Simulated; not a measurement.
Values are calculated unless marked as measured or tabulated.
Species: Po. Configuration: [Hg] 6p4 (the NIST ground configuration).

Level of theory: scalar-relativistic Kohn-Sham, r2SCAN, spin-polarised, spherical densities, finite nucleus; open shells are filled with parallel spins first (spin-orbit coupling, left out, can overturn this in heavy ions); meta-GGA in the generalised Kohn-Sham scheme; Fermi nuclear charge, rms radius 5.5628 fm (a radial shooting solver on a logarithmic mesh with Libxc functionals).

Energy parts (eV):
part                       energy
total                  -603768.92
kinetic                 686802.81
electron-nucleus      -1510595.95
Hartree                 231000.99
exchange-correlation    -10976.77

Orbitals (lengths in bohr, moments of r in powers of bohr; r(90%) holds 90 % of the orbital's charge):
orbital  occ.  eigenvalue (eV)  r(90%)      <r>
1s up       1        -93323.14  0.0285  0.01554
1s down     1        -93323.09  0.0285  0.01554
2s up       1        -16875.14   0.102  0.06538
2s down     1        -16875.14   0.102  0.06538
2p up       3        -14396.09  0.0975  0.05968
2p down     3        -14396.07  0.0975  0.05968
3s up       1        -4108.110   0.247   0.1686
3s down     1        -4108.096   0.247   0.1686
3p up       3        -3399.405   0.256   0.1710
3p down     3        -3399.385   0.256   0.1710
3d up       5        -2696.050   0.240   0.1552
3d down     5        -2696.030   0.240   0.1552
4s up       1        -962.8319   0.529   0.3700
4s down     1        -962.7913   0.529   0.3700
4p up       3        -729.7144   0.571   0.3950
4p down     3        -729.6734   0.571   0.3950
4d up       5        -465.0096   0.615   0.4141
4d down     5        -464.9622   0.615   0.4141
5s up       1        -174.9941    1.15   0.8118
4f up       7        -174.9827   0.677   0.4291
4f down     7        -174.9276   0.676   0.4291
5s down     1        -174.8667    1.15   0.8122
5p up       3        -108.7147    1.32   0.9221
5p down     3        -108.6394    1.32   0.9222
5d up       5         -34.1118    1.77    1.178
5d down     5         -33.9272    1.75    1.170
6s up       1         -18.0296    3.04    2.083
6s down     1         -16.5145    3.00    2.056
6p up       3          -6.4786    4.15    2.774
6p down     1          -4.8170    4.33    2.849

The highest occupied level is 6p down at -4.817 eV. For comparison, the ionisation energy in NIST's Atomic Spectra Database is 8.418 eV (measured). In exact Kohn-Sham theory the highest level is minus the ionisation energy, but local and semilocal functionals leave it too shallow, through self-interaction and a potential that decays too fast; potentials with the right tail come closer. The spin density at the nucleus is -17.93 e/bohr^3 (1s -1.08, 2s 0.50, 3s 0.68, 4s 0.61, 5s 3.07, 6s -21.71). Spin moment in Bohr magnetons: 2. The electron density at the nucleus is 3.486e+06 e/bohr^3 (large components only). Summed over all electrons, <r^2> = 75.70 bohr^2, which gives a Langevin (diamagnetic) susceptibility term of -60 x 10^-6 cm^3/mol.

Cost: the calculation behind this needed 0.32 s (wall time) on one thread (processor not recorded).
